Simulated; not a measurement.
Fr LXXXIII, configuration 2s2 2p1 3p2 (not the ground configuration). Method: scalar-relativistic Kohn-Sham, OLYP, spin-unpolarised, spherical densities, finite nucleus; Fermi nuclear charge, rms radius 5.6951 fm; computed with a radial shooting solver on a logarithmic mesh with Libxc functionals.

Local quantities along the radius. ELF = 1/(1 + alpha^2) is the electron localisation function; alpha = (tau - tau_W)/tau_unif compares the Pauli kinetic energy density with that of the uniform gas; -r V(r) is the screened charge that the Kohn-Sham potential presents (atomic units); s = |grad rho|/(2 (3 pi^2)^(1/3) rho^(4/3)) is the reduced gradient; 4 pi r^2 rho is in e/bohr. tau is taken from the large components.

r (bohr)	ELF	alpha	-r V(r)	s	4 pi r^2 rho
0.0005785	0.984	0.1290	87.09	2.480	1.046
0.0007122	0.982	0.1358	87.08	2.216	1.407
0.0008839	0.979	0.1452	87.07	1.990	1.900
0.001088	0.976	0.1575	87.05	1.814	2.515
0.001351	0.970	0.1751	87.02	1.670	3.328
0.001663	0.962	0.1986	87.00	1.566	4.301
0.002064	0.948	0.2336	86.97	1.492	5.518
0.002541	0.926	0.2835	86.93	1.452	6.871
0.003154	0.883	0.3635	86.89	1.444	8.398
0.003883	0.807	0.4897	86.84	1.472	9.858
0.004781	0.665	0.7093	86.77	1.542	11.11
0.005934	0.431	1.150	86.67	1.667	11.89
0.007306	0.190	2.064	86.56	1.847	11.89
0.009067	0.049	4.383	86.41	2.076	10.98
0.01116	0.010	10.08	86.28	2.186	9.511
0.01385	0.002	20.83	86.05	1.644	8.440
0.01706	0.002	20.88	85.67	0.3216	9.672
0.02117	0.013	8.656	85.55	0.3395	15.57
0.02607	0.103	2.952	85.32	0.1845	26.74
0.03209	0.402	1.221	85.01	0.1018	41.34
0.03983	0.695	0.6630	84.70	0.3706	53.89
0.04904	0.780	0.5306	84.37	0.6235	56.26
0.06086	0.638	0.7536	83.95	0.9097	46.45
0.07494	0.230	1.830	83.50	1.109	32.12
0.093	0.078	3.432	83.08	0.8769	22.73
0.1145	0.152	2.364	82.99	0.6121	20.73
0.1421	0.360	1.334	82.91	0.8895	18.29
0.175	0.382	1.272	82.56	1.582	11.49
0.2154	0.206	1.960	82.37	2.988	4.464
0.2674	0.041	4.849	82.50	6.627	0.9076
0.3292	0.003	18.74	82.54	17.33	0.09676
0.4086	0.000	135.7	85.29	60.74	0.003998

On this mesh the ELF has minima near r = 0.015, 0.093 bohr, which separate the shells, and maxima near 0.049 (0.78), 0.16 (0.40).

Self-consistent cycle (total energy in hartree, residual of the potential): 1: -3992.938367, 3e+01; 2: -3992.987698, 2e+01; 3: -3992.792062, 8e-02; 4: -3992.798795, 3e-03; 5: -3992.798671, 3e-04; 6: -3992.798647, 5e-06; 7: -3992.798647, 2e-06; 8: -3992.798647, 1e-06; 9: -3992.798647, 6e-07; 10: -3992.798647, 3e-07; 11: -3992.798647, 1e-07; 12: -3992.798647, 4e-10.

The calculation behind this took 0.03 s of wall time on one thread (processor not recorded).
